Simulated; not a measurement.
The numbers below are computed, except where a source is named.
Effect of the nuclear size on neutral astatine, [Hg] 6p5. Level of theory: Dirac Kohn-Sham, relativistic LDA (MacDonald-Vosko exchange, VWN5 correlation), spin-unpolarised, spherical densities, finite nucleus; open shells are shared between the two j in proportion to 2j + 1; Fermi nuclear charge, rms radius 5.5391 fm (a radial shooting solver on a logarithmic mesh with Libxc functionals). The rms radius is varied about that value; shifts are against it.

rms radius (fm)  total energy shift (eV)  density at nucleus (e/bohr^3)  1s1/2 shift (meV)  2s1/2 shift (meV)  6s1/2 shift (meV)  6p1/2 shift (meV)  6p3/2 shift (meV)  7s1/2 (empty) shift (meV)
4.9353                             -35.6                      3.639e+06             -14000              -2190              -4.13              0.151              0.306                     -0.341
5.1237                             -24.8                      3.575e+06              -9720              -1520              -2.87              0.104              0.213                     -0.237
5.5391                                 0                      3.446e+06              0.000              0.000              0.000              0.000              0.000                      0.000
5.7219                              11.2                      3.394e+06               4410                690               1.30             -0.047             -0.096                      0.107
6.8685                              85.9                      3.113e+06              33700               5280               9.95             -0.360             -0.738                      0.821

Slopes of the eigenvalues against <r^2> in GHz/fm^2, as finite differences over the two radii next to the reference (eigenvalue slopes, not the field-shift constants of lines): 1s1/2 527000, 2s1/2 82500, 6s1/2 155, 6p1/2 -5.66, 6p3/2 -11.5, 7s1/2 (empty) 12.8.

Timing: 5 timed runs behind this needed 0.14 s of wall time each, on one thread (processor not recorded).
